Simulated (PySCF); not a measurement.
19F chemical shifts

[PySCF 2.14: GIAO PBE0/pcSseg-1 shieldings; GFN2-xTB structure; single conformer; no solvent model; relativity neglected; equivalent nuclei averaged]

Shieldings were converted by a linear fit to measured shifts: 19F: δ = 146.13 − 0.903σ +14.6 on sp3 carbon (rms 6.0 ppm, 223 shifts, 7.0 ppm with the 5 outliers that the fit left out vs CFCl3, solution or neat liquid). A few per cent of atoms miss by over 2 rms, more outside the fitted compound classes.

Question: Give the 19F shifts of `C=C(F)OCF`, `Fc1cc2ccccc2cc1Cl`, `C[C@@H](F)C[C@H](F)C#N`.

Answer: 
```csv
compound,environment,δ (ppm)
[CH2:1]=[C:2]([F:3])[O:4][CH2:5][F:6],F3: vinylic fluorine,-81.1
[CH2:1]=[C:2]([F:3])[O:4][CH2:5][F:6],F6: fluorine on an sp3 carbon,-153.5
Fc1cc2ccccc2cc1Cl,aryl fluorine,-117.1
[CH3:1][C@@H:2]([F:3])[CH2:4][C@H:5]([F:6])[C:7]#[N:8],F3: fluorine on an sp3 carbon,-187.5
[CH3:1][C@@H:2]([F:3])[CH2:4][C@H:5]([F:6])[C:7]#[N:8],F6: fluorine on an sp3 carbon,-197.6
```

Question: Order these by 19F shift, lowest first.
A. C=COC(F)F
B. C[C@@H](O)C[C@H](C)OCF
C. Fc1cccc2c1[C@@H]1C=C[C@H]2C1
D. COC(C)(C)COCF

Answer: D (-158.1 ppm, fluorine on an sp3 carbon), B (-139.8 ppm, fluorine on an sp3 carbon), C (-124.2 ppm, aryl fluorine), A (-86.0 ppm, fluorine of a CF2 group).

Cost: 7 timed runs behind this (PBE0/pcSseg-1 NMR shielding; inputs of 10 to 22 atoms) took 8.4 s to 1.7 min of wall time each (median 39 s), on one thread of Arm Neoverse N1 or Arm Neoverse V2 (where recorded). Some hosts were shared, so the times are rough.
